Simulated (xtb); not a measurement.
C$_{3}$H$_{7}$O, charge -1, singlet, from a rough starting geometry (a state made from the parent by changing its charge); GFN2-xTB run with xtb 6.7.1.

Input for xtb:
```
$ xtb mol.xyz --gfn 2 --chrg -1 --opt vtight --json

# file mol.xyz
11

C     -1.20915204    -0.46804008     0.14796678
C     -0.15297509     0.64617508    -0.04982651
C      1.25854957    -0.05014349    -0.03399400
O     -0.23802832     1.65849695     0.72797908
H     -0.96733337    -0.99238271     1.06150207
H     -1.11198018    -1.20965602    -0.71667948
H     -2.19697245    -0.03987457     0.18900126
H     -0.28871842     0.91102650    -1.18798065
H      1.50824645    -0.32288422     0.95008230
H      1.34621552    -0.88495614    -0.67807352
H      2.05017955     0.64947148    -0.35272767
```

Write the output that xtb gives for this input, abridged.


```
   ID    Z sym.   atoms
    1    6 C      1-3
    2    8 O      4
    3    1 H      5-11

           -------------------------------------------------
          |                Calculation Setup                |
           -------------------------------------------------

           -------------------------------------------------
          |                 G F N 2 - x T B                 |
           -------------------------------------------------

          ...................................................
          :                      SETUP                      :
          :.................................................:
          :  # basis functions                  23          :
          :  # atomic orbitals                  23          :
          :  # shells                           15          :
          :  # electrons                        26          :
          :  max. iterations                   250          :
          :  Hamiltonian                  GFN2-xTB          :
          :  restarted?                      false          :
          :  GBSA solvation                  false          :
          :  PC potential                    false          :
          :  electronic temp.          300.0000000     K    :
          :  accuracy                    1.0000000          :
          :  -> integral cutoff          0.2500000E+02      :
          :  -> integral neglect         0.1000000E-07      :
          :  -> SCF convergence          0.1000000E-05 Eh   :
          :  -> wf. convergence          0.1000000E-03 e    :
          :  Broyden damping             0.4000000          :
          :  net charge                         -1          :
          :  unpaired electrons                  0          :
          ...................................................

 iter      E             dE          RMSdq      gap      omega  full diag
   1    -14.2687235 -0.142687E+02  0.425E+00   11.74       0.0  T
   2    -14.3592439 -0.905204E-01  0.181E+00   10.09       1.0  T
   3    -14.3606747 -0.143078E-02  0.987E-01    9.74       1.0  T
   4    -14.3609782 -0.303452E-03  0.231E-01    9.56       1.0  T
   5    -14.3610257 -0.475514E-04  0.909E-02    9.64       1.0  T
   6    -14.3610430 -0.172672E-04  0.239E-02    9.67       1.3  T
   7    -14.3610436 -0.671245E-06  0.683E-03    9.66       4.4  T
   8    -14.3610437 -0.575219E-07  0.297E-03    9.66      10.2  T
   9    -14.3610437 -0.473425E-08  0.532E-04    9.66      56.7  T
[...]
 * total energy  :   -14.2020289 Eh     change       -0.6603784E-10 Eh
 * total energy  :   -14.2072594 Eh     change       -0.5230522E-02 Eh
 * total energy  :   -14.2078010 Eh     change       -0.5415775E-03 Eh
 * total energy  :   -14.2078989 Eh     change       -0.9785928E-04 Eh
 * total energy  :   -14.2079368 Eh     change       -0.3796631E-04 Eh
 * total energy  :   -14.2079741 Eh     change       -0.3725578E-04 Eh
 * total energy  :   -14.2079882 Eh     change       -0.1412741E-04 Eh
 * total energy  :   -14.2080029 Eh     change       -0.1468713E-04 Eh
 * total energy  :   -14.2080075 Eh     change       -0.4584292E-05 Eh
 * total energy  :   -14.2080087 Eh     change       -0.1269123E-05 Eh
 * total energy  :   -14.2080090 Eh     change       -0.2784628E-06 Eh
 * total energy  :   -14.2080091 Eh     change       -0.5514017E-07 Eh
   *** GEOMETRY OPTIMIZATION CONVERGED AFTER 12 ITERATIONS ***
         :: total energy             -14.208009073685 Eh    ::
[...]
     7   1 H        0.925    -0.008     3.201     2.798
     8   1 H        0.907    -0.136     6.997     4.138
     9   1 H        0.925    -0.010     3.234     2.812
    10   1 H        0.924    -0.036     3.772     3.037
    11   1 H        0.925    -0.008     3.201     2.798

 Mol. C6AA /au·bohr⁶  :       1075.875896
 Mol. C8AA /au·bohr⁸  :      21194.077509
 Mol. α(0) /au        :         48.340753

Wiberg/Mayer (AO) data.
largest (>0.10) Wiberg bond orders for each atom

 ---------------------------------------------------------------------------
     #   Z sym  total        # sym  WBO       # sym  WBO       # sym  WBO
 ---------------------------------------------------------------------------
     1   6 C    3.976 --     7 H    0.991     5 H    0.991     6 H    0.989
                             2 C    0.920
     2   6 C    3.974 --     4 O    1.236     1 C    0.920     3 C    0.920
                             8 H    0.899
     3   6 C    3.976 --    11 H    0.991     9 H    0.991    10 H    0.989
                             2 C    0.920
     4   8 O    1.456 --     2 C    1.236
     5   1 H    1.000 --     1 C    0.991
     6   1 H    0.999 --     1 C    0.989
     7   1 H    1.000 --     1 C    0.991
     8   1 H    0.982 --     2 C    0.899
     9   1 H    1.000 --     3 C    0.991
    10   1 H    0.999 --     3 C    0.989
    11   1 H    1.000 --     3 C    0.991
 ---------------------------------------------------------------------------

Topologies differ in total number of bonds
Writing topology from bond orders to xtbtopo.mol

molecular dipole:
                 x           y           z       tot (Debye)
 q only:        0.330      -2.140      -0.741
   full:        0.387      -2.562      -0.975       7.037
molecular quadrupole (traceless):
                xx          xy          yy          xz          yz          zz
 q only:        3.276       1.350      -5.978       0.745      -4.423       2.702
  q+dip:        4.511       1.772      -7.764       0.979      -6.050       3.253
   full:        4.507       1.764      -7.609       0.923      -5.815       3.102

optimized geometry written to: xtbopt.xyz

           -------------------------------------------------
          | TOTAL ENERGY              -14.208009073685 Eh   |
          | GRADIENT NORM               0.000070789890 Eh/α |
          | HOMO-LUMO GAP              10.170306707326 eV   |
           -------------------------------------------------
```
